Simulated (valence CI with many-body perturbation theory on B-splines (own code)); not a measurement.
## Fr LXXXI: electric-dipole lines

Computed by valence CI with perturbative core correlation (CI+MBPT): five valence electrons over a frozen Dirac-Fock core [He], radial functions for each j: 11 s, 11 p, 10 d, 8 f, 5 g, 2 h, with the one-electron correlation potential Σ1 (screened to all orders), the two-electron term Σ2, the three-electron term Σ3, Breit, model QED; selected single and double excitations, second order for the rest, scaled by the run's own slope (own B-spline code, finite nucleus).

No measured spectrum was set against this ion. As an estimate, large intervals hold to a few tenths of a per cent, small ones and those within an open d or f shell to about a per cent. Among the levels kept, up to 7900 cm⁻¹ of a level comes from second order outside the variational space, and about a tenth of that is noise between levels of different J, which matters for small intervals.

Lines 1 to 50 of 600 in falling wavelength, among levels below 20242 eV, chosen from the strongest by gf and those to the six lowest levels. Wavelengths and rates use the calculated energies. Electric multipoles are in the length gauge, E1 and E2 with the static RPA response of the core. Weak lines are less certain than strong ones. Lines between different terms over intervals too small for the method are left out, as are lines whose strength nearly cancels. The highest levels of a list are the least certain.

Levels are named by their leading jj configuration (3d3/2^4 stands for four electrons in 3d with j = 3/2), which in mixed levels can hold well under half, so a name can repeat and another be missing. Letters in brackets count levels of one name in rising energy.

```tsv
λ vac (nm)	Upper	Lower	A (s⁻¹)	S (a.u.) with core polarisation	S without
88.36	(2s^2 2p1/2^2 5g9/2) J=9/2	(2s^2 2p1/2^2 5f7/2) J=7/2	9.98e+07	3.40e-01	3.40e-01
53.50	(2s^2 2p1/2^2 5g7/2) J=7/2	(2s^2 2p1/2^2 5f5/2) J=5/2	4.33e+08	2.62e-01	2.62e-01
38.19	(2s^2 2p1/2^2 5f7/2) J=7/2	(2s^2 2p1/2^2 5d5/2) J=5/2	2.11e+09	4.64e-01	4.64e-01
20.40	(2s^2 2p1/2^2 5f5/2) J=5/2	(2s^2 2p1/2^2 5d3/2) J=3/2	1.29e+10	3.24e-01	3.24e-01
19.55	(2s^2 2p1/2^2 4f7/2) J=7/2	(2s^2 2p1/2^2 4d5/2) J=5/2	4.40e+09	1.30e-01	1.30e-01
17.60	(2s^2 2p1/2^2 5d5/2) J=5/2	(2s^2 2p1/2^2 5p3/2) J=3/2	2.58e+10	4.16e-01	4.16e-01
10.55	(2s^2 2p1/2^2 4f5/2) J=5/2	(2s^2 2p1/2^2 4d3/2) J=3/2	2.61e+10	9.05e-02	9.05e-02
8.912	(2s^2 2p1/2^2 4d5/2) J=5/2	(2s^2 2p1/2^2 4p3/2) J=3/2	7.22e+10	1.51e-01	1.51e-01
6.333	(2s 2p1/2 2p3/2^2 3p1/2) J=5/2 [b]	(2s 2p1/2 2p3/2^2 3s) J=7/2	3.26e+10	2.45e-02	2.45e-02
5.973	(2s^2 2p1/2^2 5d3/2) J=3/2	(2s^2 2p1/2^2 5p1/2) J=1/2	5.29e+11	2.22e-01	2.22e-01
5.757	(2s^2 2p1/2^2 5p3/2) J=3/2	(2s^2 2p1/2^2 5s) J=1/2	6.36e+11	2.39e-01	2.39e-01
3.858	(2s^2 2p3/2^2 3d5/2) J=5/2 [a]	(2s^2 2p3/2^2 3p3/2) J=3/2 [a]	1.02e+11	1.74e-02	1.74e-02
3.853	(2s 2p1/2 2p3/2^2 3d5/2) J=5/2 [f]	(2s 2p1/2 2p3/2^2 3p3/2) J=3/2 [f]	1.36e+11	2.30e-02	2.30e-02
3.844	(2s 2p1/2 2p3/2^2 3d5/2) J=7/2 [b]	(2s 2p1/2 2p3/2^2 3p3/2) J=5/2 [b]	1.11e+11	2.49e-02	2.49e-02
3.802	(2s 2p1/2^2 2p3/2 3d5/2) J=9/2	(2s 2p1/2^2 2p3/2 3p3/2) J=7/2	2.24e+11	6.09e-02	6.09e-02
3.785	(2s 2p1/2 2p3/2^2 3d5/2) J=11/2	(2s 2p1/2 2p3/2^2 3p3/2) J=9/2	2.29e+11	7.34e-02	7.34e-02
3.781	(2s 2p1/2 2p3/2^2 3d5/2) J=7/2 [e]	(2s 2p1/2 2p3/2^2 3p3/2) J=5/2 [e]	1.89e+11	4.03e-02	4.03e-02
3.778	(2s 2p1/2^2 2p3/2 3d5/2) J=7/2 [a]	(2s 2p1/2^2 2p3/2 3p3/2) J=5/2 [a]	1.85e+11	3.94e-02	3.94e-02
3.776	(2s 2p1/2^2 2p3/2 3d5/2) J=3/2 [b]	(2s 2p1/2^2 2p3/2 3p3/2) J=1/2 [b]	1.60e+11	1.70e-02	1.70e-02
3.745	(2s 2p1/2^2 2p3/2 3d5/2) J=5/2 [b]	(2s 2p1/2^2 2p3/2 3p3/2) J=3/2 [b]	1.93e+11	3.00e-02	3.00e-02
3.740	(2s^2 2p1/2 2p3/2 3d5/2) J=7/2 [b]	(2s^2 2p1/2 2p3/2 3p3/2) J=5/2 [b]	1.68e+11	3.47e-02	3.47e-02
3.740	(2s^2 2p1/2 2p3/2 3d5/2) J=5/2 [b]	(2s^2 2p1/2 2p3/2 3p3/2) J=3/2 [b]	1.14e+11	1.77e-02	1.77e-02
3.739	(2s 2p1/2 2p3/2^2 3d5/2) J=9/2 [b]	(2s 2p1/2 2p3/2^2 3p3/2) J=7/2 [b]	1.83e+11	4.72e-02	4.72e-02
3.728	(2s 2p1/2 2p3/2^2 3d5/2) J=9/2 [a]	(2s 2p1/2 2p3/2^2 3p3/2) J=7/2 [a]	2.11e+11	5.39e-02	5.39e-02
3.726	(2s^2 2p1/2 2p3/2 3d5/2) J=7/2 [a]	(2s^2 2p1/2 2p3/2 3p3/2) J=5/2 [a]	1.88e+11	3.84e-02	3.84e-02
3.726	(2s 2p1/2 2p3/2^2 3d5/2) J=5/2 [d]	(2s 2p1/2 2p3/2^2 3p3/2) J=3/2 [d]	1.52e+11	2.33e-02	2.33e-02
3.721	(2s^2 2p3/2^2 3d5/2) J=9/2	(2s^2 2p3/2^2 3p3/2) J=7/2	1.44e+11	3.67e-02	3.67e-02
3.713	(2s 2p1/2 2p3/2^2 3d5/2) J=7/2 [a]	(2s 2p1/2 2p3/2^2 3p3/2) J=5/2 [a]	1.75e+11	3.54e-02	3.54e-02
3.703	(2s 2p1/2^2 2p3/2 3d5/2) J=7/2 [b]	(2s 2p1/2^2 2p3/2 3p3/2) J=5/2 [b]	2.36e+11	4.73e-02	4.73e-02
3.703	(2s 2p1/2 2p3/2^2 3d5/2) J=7/2 [c]	(2s 2p1/2 2p3/2^2 3p3/2) J=5/2 [c]	2.04e+11	4.08e-02	4.08e-02
3.695	(2s 2p1/2 2p3/2^2 3d5/2) J=7/2 [d]	(2s 2p1/2 2p3/2^2 3p3/2) J=5/2 [d]	1.83e+11	3.64e-02	3.64e-02
3.691	(2s^2 2p3/2^2 3d5/2) J=5/2 [b]	(2s^2 2p3/2^2 3p3/2) J=3/2 [b]	1.85e+11	2.75e-02	2.75e-02
3.687	(2s^2 2p3/2^2 3d5/2) J=7/2	(2s^2 2p3/2^2 3p3/2) J=5/2	1.36e+11	2.69e-02	2.69e-02
3.685	(2s^2 2p1/2^2 3d5/2) J=5/2	(2s^2 2p1/2^2 3p3/2) J=3/2	2.35e+11	3.49e-02	3.49e-02
3.673	(2s 2p1/2 2p3/2^2 3d5/2) J=5/2 [b]	(2s 2p1/2 2p3/2^2 3p3/2) J=5/2 [b]	1.18e+11	1.73e-02	1.73e-02
3.667	(2s^2 2p1/2 2p3/2 3d5/2) J=9/2	(2s^2 2p1/2 2p3/2 3p3/2) J=7/2	2.36e+11	5.75e-02	5.75e-02
3.667	(2s 2p1/2 2p3/2^2 3d5/2) J=5/2 [c]	(2s 2p1/2 2p3/2^2 3p3/2) J=3/2 [c]	2.29e+11	3.35e-02	3.35e-02
3.654	(2s 2p1/2 2p3/2^2 3d5/2) J=9/2 [c]	(2s 2p1/2 2p3/2^2 3p3/2) J=7/2 [c]	2.43e+11	5.86e-02	5.86e-02
3.629	(2s 2p1/2 2p3/2^2 3d5/2) J=3/2 [d]	(2s 2p1/2 2p3/2^2 3p3/2) J=1/2 [c]	1.66e+11	1.57e-02	1.57e-02
3.626	(2s 2p1/2 2p3/2^2 3d5/2) J=5/2 [e]	(2s 2p1/2 2p3/2^2 3p3/2) J=3/2 [e]	1.76e+11	2.48e-02	2.49e-02
3.599	(2s 2p1/2^2 2p3/2 3d5/2) J=5/2 [a]	(2s 2p1/2^2 2p3/2 3p3/2) J=3/2 [a]	1.52e+11	2.10e-02	2.10e-02
3.561	(2s^2 2p1/2 2p3/2 3d5/2) J=5/2 [a]	(2s^2 2p1/2 2p3/2 3p3/2) J=3/2 [a]	1.68e+11	2.25e-02	2.25e-02
3.374	(2s 2p1/2 2p3/2^2 3p3/2) J=9/2	(2s^2 2p3/2^2 3p3/2) J=7/2	1.40e+11	2.65e-02	2.65e-02
3.348	(2s 2p1/2 2p3/2^2 3d5/2) J=7/2 [b]	(2s 2p1/2 2p3/2^2 3p3/2) J=7/2 [b]	1.08e+11	1.61e-02	1.61e-02
3.262	(2s 2p1/2 2p3/2^2 3d5/2) J=5/2 [a]	(2s 2p1/2 2p3/2^2 3p3/2) J=5/2 [a]	1.23e+11	1.27e-02	1.27e-02
3.215	(2s^2 2p3/2^2 3d5/2) J=5/2 [a]	(2s^2 2p3/2^2 3p3/2) J=5/2	1.36e+11	1.33e-02	1.33e-02
2.989	(2s^2 2p1/2^2 4d3/2) J=3/2	(2s^2 2p1/2^2 4p1/2) J=1/2	1.53e+12	8.06e-02	8.06e-02
2.898	(2s^2 2p1/2^2 4p3/2) J=3/2	(2s^2 2p1/2^2 4s) J=1/2	1.95e+12	9.38e-02	9.38e-02
2.877	(2s 2p1/2^2 2p3/2^2) J=5/2	(2s^2 2p1/2 2p3/2^2) J=5/2	3.17e+10	2.24e-03	2.24e-03
2.831	(2p1/2^2 2p3/2^2 3p3/2) J=7/2	(2s 2p1/2 2p3/2^2 3p3/2) J=5/2 [c]	1.12e+11	1.00e-02	1.00e-02
```

Timing: the calculation behind this took 2.3 min of wall time on one thread of Arm Neoverse V1. The host was shared with other jobs, which can slow a run.
